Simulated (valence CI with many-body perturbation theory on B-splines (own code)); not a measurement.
Results of a calculation; reference values are marked as such.
## Hyperfine factors and g values of Og LXXXVIII

Method: relativistic CI+MBPT: three valence electrons over a frozen Dirac-Fock core [Ar] 3d10, a basis of 11 s, 11 p, 10 d, 8 f, 5 g, 2 h functions for each j, with the one-electron correlation potential Σ1, the two-electron term Σ2, the three-electron term Σ3, Breit, model QED; selected CI, second order for the rest, scaled by the run's own slope (own B-spline code, finite nucleus).

The last digits are not significant, and no measured levels were compared; by estimate large intervals hold to a few tenths of a per cent, small ones and those within an open d or f shell to about a per cent. The list stops below the first excitations out of the core. The start configuration was taken from a lighter ion of the sequence.

A/g_I is the dipole constant over the nuclear g factor μ/I (μ in nuclear magnetons, uniformly magnetised nucleus), B/Q the quadrupole constant per barn. Both hold the static response of the core; the bare values leave it out. Large factors of s and p1/2 electrons are usually good to 5 to 10 %; those of open d and f shells near neutrality can be off by tens of per cent, and small factors of p3/2, d and f electrons come from cancelling terms and can be off by a factor of two or in sign, in half-filled shells by more. B is blank for J = 1/2, where it vanishes, and for nearly pure S terms. Energies count from the lowest level.

Levels are named by their leading jj configuration (3d3/2^4 stands for four electrons in 3d with j = 3/2), which in mixed levels can hold well under half, so a name can repeat and another be missing. Letters in brackets count levels of one name in rising energy.

```tsv
Level	E (eV)	g	A/g_I (MHz)	A/g_I bare	B/Q (MHz/b)	B/Q bare
(4s^2 4p1/2) J=1/2	0.0	0.640	1.62e+07	1.58e+07		
(4s 4p1/2^2) J=1/2	222.4	2.005	3.31e+07	3.23e+07		
(4s^2 4p3/2) J=3/2	1330.5	1.317	372000	357000	949000	929000
(4s 4p1/2 4p3/2) J=3/2 [a]	1523.9	1.600	5320000	5180000	788000	772000
(4s 4p1/2 4p3/2) J=5/2	1541.4	1.317	1.01e+07	9830000	873000	854000
(4s 4p1/2 4p3/2) J=3/2 [b]	1561.8	1.023	1970000	1910000	408000	400000
(4s 4p1/2 4p3/2) J=1/2	1564.9	1.309	-1.58e+07	-1.54e+07		
(4s^2 4d3/2) J=3/2	1663.7	0.791	172000	173000	190000	188000
(4p1/2^2 4p3/2) J=3/2	1784.1	1.304	512000	487000	901000	882000
(4s 4p1/2 4d3/2) J=3/2 [a]	1840.3	0.513	-1840000	-1800000	171000	169000
(4s 4p1/2 4d3/2) J=5/2	1858.1	1.000	9970000	9730000	146000	144000
(4s 4p1/2 4d3/2) J=1/2	1882.9	0.425	-1.61e+07	-1.57e+07		
(4s^2 4d5/2) J=5/2	1884.1	1.185	101000	100000	164000	159000
(4s 4p1/2 4d3/2) J=3/2 [b]	1888.1	1.217	8560000	8350000	114000	112000
(4s 4p1/2 4d5/2) J=5/2 [a]	2079.1	1.344	2430000	2380000	155000	150000
(4s 4p1/2 4d5/2) J=7/2	2093.9	1.222	7050000	6890000	95800	92200
(4p1/2^2 4d3/2) J=3/2	2095.0	0.780	194000	189000	183000	181000
(4s 4p1/2 4d5/2) J=5/2 [b]	2104.5	1.034	555000	546000	151000	147000
(4s 4p1/2 4d5/2) J=3/2	2107.0	1.122	-9660000	-9430000	83500	81000
(4s^2 4f5/2) J=5/2	2212.4	0.843	30200	37600	56700	50000
(4s^2 4f7/2) J=7/2	2285.8	1.129	77200	78100	62500	50600
(4p1/2^2 4d5/2) J=5/2	2331.7	1.182	-21500	-14800	138000	134000
(4s 4p1/2 4f5/2) J=5/2 [a]	2403.8	0.690	-1570000	-1530000	53300	46800
(4s 4p1/2 4f5/2) J=7/2	2419.5	0.982	7030000	6870000	3660	-1880
(4s 4p1/2 4f5/2) J=5/2 [b]	2429.0	1.057	4370000	4270000	76900	71400
(4s 4p1/2 4f5/2) J=3/2	2429.6	0.650	-9800000	-9560000	10700	7420
(4s 4p1/2 4f7/2) J=7/2 [a]	2481.5	1.219	1270000	1240000	50300	38600
(4s 4p1/2 4f7/2) J=9/2	2497.2	1.171	5500000	5380000	-12100	-22500
(4s 4p1/2 4f7/2) J=7/2 [b]	2501.9	1.045	388000	384000	92800	81900
(4s 4p1/2 4f7/2) J=5/2	2504.9	1.068	-6840000	-6670000	17900	9400
(4p1/2^2 4f5/2) J=5/2	2655.6	0.841	49300	51700	28500	22400
(4p1/2^2 4f7/2) J=7/2	2733.7	1.129	18100	25000	22800	11500
(4s 4p3/2^2) J=5/2	2863.5	1.444	6950000	6780000	83300	81700
(4s 4p3/2^2) J=1/2	2894.9	1.963	3.32e+07	3.24e+07		
(4s 4p3/2^2) J=3/2	2899.5	1.186	-6170000	-6030000	-64800	-63600
(4p1/2 4p3/2^2) J=3/2	3104.0	1.447	-2640000	-2590000	19000	18600
(4p1/2 4p3/2^2) J=5/2	3106.8	1.179	3690000	3590000	14400	14200
(4p1/2 4p3/2^2) J=1/2	3122.6	0.647	1.63e+07	1.59e+07		
(4s 4p3/2 4d3/2) J=3/2 [a]	3188.2	1.252	2910000	2840000	9920	8910
(4s 4p3/2 4d3/2) J=1/2 [a]	3188.9	2.172	1.49e+07	1.45e+07
```

Run time: the calculation behind this took 52 s of wall time on one thread of Intel Xeon Platinum 8488C (Sapphire Rapids). The host was shared with other jobs.
